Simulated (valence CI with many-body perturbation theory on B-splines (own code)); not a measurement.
# Energy levels of Cf⁴⁸⁺

Computed by configuration interaction combined with many-body perturbation theory (CI+MBPT): four valence electrons over a frozen Dirac-Fock core [Kr] 4d10, a basis of 7 s, 7 p, 7 d, 7 f, 4 g, 2 h functions for each j, with the one-electron correlation potential Σ1, the two-electron term Σ2, the three-electron term Σ3, Breit, model QED; selected CI, second order for the rest, scaled by the run's own slope (own B-spline code, finite nucleus).

The last digits are not significant, and no measured levels were compared; by estimate large intervals hold to a few tenths of a per cent, small ones and those within an open d or f shell to about a per cent. The list stops below the first excitations out of the core.

Levels 1 to 45 of 107, with energies above the lowest level, (4f5/2^4) J=4. "Leading %" is the weight of the configuration and term that name the level; weights of strongly mixed levels are sums over their largest components and can fall short. In the jj column 3d3/2^4 stands for four electrons in 3d with j = 3/2. Lifetimes count E1, E2, E3, M1 and M2 decay at the calculated energies, and are blank where another channel may lead or the interval is too uncertain; long ones can be off by a factor of two.

```tsv
No.	Configuration	Term	J	E (eV)	Leading %	Lifetime	g	Leading jj
1	4f4	5I	4	0.000	41		0.765	4f5/2^4 (94 %)
2	4f4	3F	2	6.110	38	27.4 s	0.856	4f5/2^4 (98 %)
3	4f4	5I	5	16.693	70	11.0 μs	0.938	4f5/2^3 4f7/2 (96 %)
4	4f4	3P	0	18.895	58	149 ms		4f5/2^4 (96 %)
5	4f4	5I	4	20.373	34	13.1 μs	0.952	4f5/2^3 4f7/2 (92 %)
6	4f4	5F	1	21.675	60	24.5 μs	0.250	4f5/2^3 4f7/2 (98 %)
7	4f4	3K	6	21.946	41	564 μs	0.969	4f5/2^3 4f7/2 (90 %)
8	4f4	3L	7	23.072	36	84.4 ms	0.986	4f5/2^3 4f7/2 (95 %)
9	4f4	3G	3	23.370	44	31.8 μs	0.959	4f5/2^3 4f7/2 (98 %)
10	4f4	5G	2	23.777	40	25.3 μs	0.769	4f5/2^3 4f7/2 (98 %)
11	4f4	3M	8	23.801	32	574 ms	0.999	4f5/2^3 4f7/2 (97 %)
12	4f4	5G	3	24.539	39	10.5 μs	1.058	4f5/2^3 4f7/2 (99 %)
13	4f4	3P	2	25.838	30	64.8 μs	1.320	4f5/2^3 4f7/2 (95 %)
14	4f4	3G	5	28.195	24	92.0 μs	1.055	4f5/2^3 4f7/2 (94 %)
15	4f4	3F	4	31.748	27	124 μs	1.122	4f5/2^3 4f7/2 (91 %)
16	4f4	5D	1	34.451	62	17.1 μs	1.492	4f5/2^3 4f7/2 (97 %)
17	4f4	5G	4	36.443	25	51.4 μs	1.100	4f5/2^3 4f7/2 (79 %)
18	4f4	5I	6	36.778	48	7.36 μs	1.017	4f5/2^2 4f7/2^2 (75 %)
19	4f4	3K	6	37.657	28	22.9 μs	1.044	4f5/2^3 4f7/2 (73 %)
20	4f4	3G	5	39.393	26	69.7 μs	1.137	4f5/2^3 4f7/2 (71 %)
21	4f4	5I	7	39.741	50	10.8 μs	1.045	4f5/2^2 4f7/2^2 (90 %)
22	4f4	5D	2	39.791	39	48.2 μs	1.285	4f5/2^3 4f7/2 (71 %)
23	4f4	5D	3	39.952	27	83.9 μs	1.162	4f5/2^3 4f7/2 (77 %)
24	4f4	3M	8	41.170	39	12.4 μs	1.061	4f5/2^2 4f7/2^2 (93 %)
25	4f4	3H	4	41.990	28	5.33 μs	0.997	4f5/2^2 4f7/2^2 (95 %)
26	4f4	3I	5	42.586	17	7.51 μs	1.065	4f5/2^2 4f7/2^2 (90 %)
27	4f4	5F	2	42.964	55	6.77 μs	0.976	4f5/2^2 4f7/2^2 (96 %)
28	4f4	3G	3	43.305	45	7.51 μs	0.955	4f5/2^2 4f7/2^2 (98 %)
29	4f4	3P	1	44.445	62	10.1 μs	1.011	4f5/2^2 4f7/2^2 (98 %)
30	4f4	5S	2	45.041	36	8.65 μs	1.292	4f5/2^2 4f7/2^2 (87 %)
31	4f4	3M	9	45.229	72	15.8 μs	1.032	4f5/2^2 4f7/2^2 (100 %)
32	4f4	3L	8	45.647	61	30.6 μs	1.008	4f5/2^2 4f7/2^2 (98 %)
33	4f4	3F	4	46.082	45	11.9 μs	1.193	4f5/2^2 4f7/2^2 (95 %)
34	4f4	3P	0	46.700	91	29.1 μs		4f5/2^2 4f7/2^2 (98 %)
35	4f4	3H	5	46.904	42	15.0 μs	1.040	4f5/2^2 4f7/2^2 (91 %)
36	4f4	3F	2	47.239	39	6.94 μs	0.731	4f5/2^2 4f7/2^2 (97 %)
37	4f4	3I	6	47.252	52	18.7 μs	1.033	4f5/2^2 4f7/2^2 (96 %)
38	4f4	3I	7	48.556	40	22.3 μs	1.041	4f5/2^2 4f7/2^2 (96 %)
39	4f4	3D	3	48.649	38	17.4 μs	1.122	4f5/2^2 4f7/2^2 (87 %)
40	4f4	5G	4	48.884	23	7.62 μs	1.037	4f5/2^2 4f7/2^2 (78 %)
41	4f4	3H	6	49.401	33	20.0 μs	1.059	4f5/2^2 4f7/2^2 (88 %)
42	4f4	1N	10	50.653	52	1.40 ms	1.041	4f5/2^2 4f7/2^2 (96 %)
43	4f4	3H	4	51.759	39	12.6 μs	1.098	4f5/2^2 4f7/2^2 (98 %)
44	4f4	3K	6	52.443	39	15.5 μs	1.078	4f5/2^2 4f7/2^2 (92 %)
45	4f4	3I	5	52.882	30	19.5 μs	1.028	4f5/2^2 4f7/2^2 (82 %)
```

Where two levels of one J and parity lie close, their mixing, g and order are uncertain.

The ionisation energy to 4f3 4I°_9/2 of the next ion comes out as 2533.9 eV (NIST: 2490 ± 120 eV (theoretical)). All 107 levels together are meant to be complete up to 272.651 eV.

Cost: the run behind this took 2.8 min on one thread of Intel Xeon at 2.3 GHz. The host was shared, so the time is rough.
